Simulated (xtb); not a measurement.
BrPb, doublet, from a rough starting geometry (GFN-xTB shapes and energies of metal compounds can be far from the true ones) (the spin is typed, not shown lowest).

The xtb input:
```
$ xtb mol.xyz --gfn 2 --uhf 1 --opt vtight --json

# file mol.xyz
2

Pb    -0.86280329    -0.71241282    -0.79622558
Br     0.85976311     0.71193228     0.75032301
```

Q: What does this run give for the total energy at the end of the optimisation, dipole moment?

A: 
```yaml
total_energy_at_the_end_of_the_optimisation: -6.411387 Ha
dipole_moment: 7.57 D
```
